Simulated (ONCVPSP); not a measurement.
**What the settings do to the ONCV potential of rhodium (Rh)**

Base potential:

rhodium, optimised norm-conserving Vanderbilt (ONCV), made with ONCVPSP 4.0.1 (PBE, scalar-relativistic). Core [Ar] 3d10, reference 4s2 4p6 4d8 5s0.75 5p0.25. Waves: 4s+5s: rc 1.30 bohr, ncon 3, nbas 6, qcut 8.7 1/bohr, 2 projectors; 4p+5p: rc 1.50 bohr, ncon 3, nbas 7, qcut 8.1 1/bohr, 2 projectors; 4d: rc 1.25 bohr, ncon 4, nbas 8, qcut 9 1/bohr, 2 projectors, debl 0.9 Ha; f scattering state at 0.29 Ha: rc 1.60 bohr, ncon 3, nbas 8, qcut 6.1 1/bohr, 1 projector. Local part: polynomial inside 0.85 bohr (lpopt 3, dvloc0 0 Ha). Core correction: Teter function, fcfact 6, rcfact 1.05.

All-electron outer shells of the reference configuration (PBE, scalar-relativistic, ld1.x):

| shell | level (eV) | outermost node (bohr) | outermost maximum (bohr) |
| --- | --- | --- | --- |
| 3p | -483.32 | 0.15 | 0.34 |
| 3d | -301.07 | – | 0.29 |
| 4s | -82.97 | 0.47 | 0.88 |
| 4p | -50.91 | 0.47 | 0.94 |
| 4d | -6.41 | 0.46 | 1.14 |
| 5s | -4.63 | 1.19 | 2.63 |
| 5p | -1.12 | 1.35 | 3.83 |

Cutoffs, loose and tight: the cutoffs (Ha) at which the residual kinetic energy of the hardest occupied pseudo-wave falls to 1 and 0.1 mHa per electron. They do not see the model core or the augmentation charge, which bear on the density cutoff. Test errors are all-electron minus pseudo excitation energies from the reference, over the configurations 4s2 4p6 4d8 5s1 5p0; 4s2 4p6 4d8 5s0 5p0; 4s2 4p6 4d7 5s0 5p0; 4s2 4p6 4d7 5s1 5p0. A dash means not determined; rows that change the core or the reference have their own tests. The largest error is taken over the tests solved by every variant that gives reliable tests at all: 4s2 4p6 4d7 5s1 5p0; 4s2 4p6 4d8 5s0 5p0; 4s2 4p6 4d8 5s1 5p0.

| change | outcome | cutoff, loose | cutoff, tight | bound ghosts | GHOST(+) flags above zero | largest test error (meV) |
| --- | --- | --- | --- | --- | --- | --- |
| base | generated | 29 Ha | 35 Ha | none | s | -1.3 |
| core correction none | generated | 29 Ha | 35 Ha | none | s | -1.2 |

(1) What comes out with this change to the base: s: qcut 11.7?

(2) What comes out with this change to the base: s: qcut 6.7; p: qcut 6.3; d: qcut 7; f: qcut 4.7?

(3) What comes out with this change to the base: core [Ar] 3d10 4s2, valence charge 15; reference 4p6 4d8 5s1; waves now 5s: rc 2.80 bohr, ncon 4, nbas 8, qcut 2.2 1/bohr, 2 projectors, debl 0.9 Ha; 4p: rc 0.45 bohr, ncon 5, nbas 8, qcut 20.5 1/bohr, 2 projectors, debl 1 Ha; 4d: rc 1.70 bohr, ncon 4, nbas 8, qcut 8.8 1/bohr, 1 projector; f scattering state at 0.06 Ha: rc 2.75 bohr, ncon 3, nbas 6, qcut 4 1/bohr, 2 projectors, debl 0.5 Ha; local potential polynomial inside 0.45 bohr (lpopt 5, dvloc0 0 Ha)?

Results:

(1) outcome: failed: ERROR pspot: first pseudo wave function has node, program will stop. Cause: the optimised pseudo-wave of the first projector has a node, so the radial equation cannot be inverted for a potential.

(2) outcome: generated; cutoff, loose: 28 Ha; cutoff, tight: 126 Ha; bound ghosts: none; GHOST(+) flags above zero: s; largest test error (meV): -1.5.

(3) outcome: failed: oncvpsp: lschvkbb ERROR 2 1 100. Cause: the bound-state solver with the separable projectors failed.

Cost: 5 timed runs behind this (2 unconverged or failed) lasted 0.21 to 5.5 s of wall time each (median 4.8 s), on one thread (processor not recorded).
